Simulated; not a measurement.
Gas-phase electronic energies from the program, PBE0-D4/def2-TZVP geometries. CCSD(T)/CBS is the MP2 limit (def2-TZVPP, def2-QZVPP) plus CCSD(T) − MP2 in def2-TZVPP, frozen cores. DFT in def2-TZVPP. B3LYP here is the variant with VWN-RPA as its local correlation; programs differ in this. HSE06 is defined as in plane-wave codes. One conformer a species, not always the lowest.

Reaction (formal exchange of groups at the Si–H bond): `CN1[SiH2][SiH2]1` + `OC(O)=CF` → `CN1[SiH2][SiH]1F` + `C=C(O)O`

```csv
level,ΔE (kJ/mol),difference from CCSD(T)/CBS
LDA (SPW92),-227.7,23.4
PBE-D4,-230.4,20.7
revPBE-D4,-229.2,21.9
BLYP-D4,-235.8,15.3
B97M-V,-245.4,5.7
PBE0-D4,-236.5,14.6
B3LYP-D4,-240.9,10.2
r2SCANh-D4,-246.0,5.1
r2SCAN0-D4,-247.5,3.6
BHLYP-D4,-248.0,3.1
CAM-B3LYP-D4,-243.1,8.0
ωB97X-V,-239.6,11.5
ωB97M-V,-244.4,6.7
PBE-QIDH,-248.2,2.9
PBE,-230.4,20.7
revPBE,-230.0,21.1
BLYP,-235.9,15.2
r2SCAN,-244.9,6.2
PBE0,-236.4,14.7
B3LYP,-240.8,10.3
r2SCANh,-246.0,5.1
r2SCAN0,-247.5,3.6
HSE06,-236.1,15.0
BHLYP,-247.8,3.3
CAM-B3LYP,-243.0,8.1
LC-ωPBE,-240.0,11.1
RPA@PBE/def2-TZVPP,-236.6,14.5
HF/def2-SVP,-222.7,28.4
MP2/def2-SVP,-229.6,21.5
CCSD(T)/def2-SVP,-216.4,34.7
HF/def2-TZVPP,-250.8,0.3
MP2/def2-TZVPP,-259.3,-8.2
SCS-MP2/def2-TZVPP,-253.7,-2.6
CCSD/def2-TZVPP,-247.8,3.3
CCSD(T)/def2-TZVPP,-246.4,4.7
HF/def2-QZVPP,-252.6,-1.5
MP2/def2-QZVPP,-262.6,-11.5
HF/CBS(def2),-252.8,-1.7
MP2/CBS(def2),-264.0,-12.9
CCSD/CBS(def2),-252.5,-1.4
CCSD(T)/CBS,-251.1,0
```

Largest T1 diagnostic among the species: 0.013.

From BLYP to BHLYP (50 % exact exchange), in def2-TZVPP and without D4, ΔE moves by −11.9 kJ/mol. Leaving LDA and LC-ωPBE aside and taking each functional with its dispersion term where it has one, the values, not all of them listed here, spread over 19.2 kJ/mol, from B2PLYP to revPBE-D4.

CCSD(T)/CBS has its own doubt, a few kJ/mol and more with outer-core shells, so smaller differences from it don't rank the levels.

Wall-clock times of runs on species here (8 to 11 atoms): BLYP-D4/def2-TZVPP single point (4 runs), 0.95 to 3.3 s each; PBE-D4/def2-TZVPP single point (4 runs), 1.1 to 4.3 s each; CCSD(T)/def2-SVP single point (4 runs), 1.4 to 4.9 s each; r2SCANh-D4/def2-TZVPP single point (4 runs), 2.1 to 8 s each; MP2/def2-QZVPP single point (4 runs), 8 to 34 s each; CCSD(T)/def2-TZVPP single point (4 runs), 27 s to 8.6 min each. They ran on 2 to 4 threads of Arm Neoverse V1 or Intel Xeon Platinum 8581C (where recorded). Some hosts were shared with other jobs. The program was a development build.
